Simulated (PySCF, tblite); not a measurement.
Isomers of C3H9ClOSi3. Calculated harmonic vibrations of the isolated species, GFN2-xTB (tblite), most abundant isotopes, no scaling. This tight-binding method is rough: wavenumbers can miss measured ones by several per cent, in bad cases by 10 to 20. Modes of hydrogen on silicon can be 10 to 20 % off. One conformer each.

Electronic energies: PBE0/pcSseg-1 single points on the GFN2-xTB geometries (PySCF, gas phase).

```tsv
SMILES	electronic energy, lowest = 0 (kcal/mol)
C=C1[SiH2][SiH2]O[SiH2][C@H]1Cl	42.9
C=C1[SiH2]O[SiH2][Si@]1(C)Cl	0.0
C=C1[SiH2]O[Si@@]1(C)[SiH2]Cl	15.4
```

Q: How do GFN2-xTB zero-point energies change the relative energies?

A: 
```json
{"SMILES": "C=C1[SiH2]O[SiH2][Si@]1(C)Cl", "ZPE (kcal/mol)": "67.8", "of it from modes above 1550 cm⁻¹": "37.0", "electronic (kcal/mol)": "0.0", "with ZPE, lowest = 0 (kcal/mol)": "0.0", "lowest mode (cm⁻¹)": "30", "rings": "1"}
{"SMILES": "C=C1[SiH2]O[Si@@]1(C)[SiH2]Cl", "ZPE (kcal/mol)": "67.2", "of it from modes above 1550 cm⁻¹": "37.1", "electronic (kcal/mol)": "15.4", "with ZPE, lowest = 0 (kcal/mol)": "14.8", "lowest mode (cm⁻¹)": "23", "rings": "1"}
{"SMILES": "C=C1[SiH2][SiH2]O[SiH2][C@H]1Cl", "ZPE (kcal/mol)": "65.1", "of it from modes above 1550 cm⁻¹": "34.6", "electronic (kcal/mol)": "42.9", "with ZPE, lowest = 0 (kcal/mol)": "40.2", "lowest mode (cm⁻¹)": "49", "rings": "1"}
```

The zero-point energies span 2.7 kcal/mol, from `C=C1[SiH2][SiH2]O[SiH2][C@H]1Cl` to `C=C1[SiH2]O[SiH2][Si@]1(C)Cl`. The order is unchanged.

Q: And how do the electronic energies of GFN2-xTB itself compare?

A: `C=C1[SiH2]O[SiH2][Si@]1(C)Cl` 0.0; `C=C1[SiH2]O[Si@@]1(C)[SiH2]Cl` 19.8; `C=C1[SiH2][SiH2]O[SiH2][C@H]1Cl` 15.8 kcal/mol, lowest = 0. Against the energies above, taken from the same isomer `C=C1[SiH2]O[SiH2][Si@]1(C)Cl`, the largest difference is 27.1 kcal/mol.

Wall time of the runs with 17 atoms in the input: PBE0/pcSseg-1 NMR shielding in PySCF (3 runs), 52 to 87 s each. They ran on one thread of various Arm Neoverse and Intel Xeon processors. Each time covers all that its run computed. The hosts were shared with other jobs.
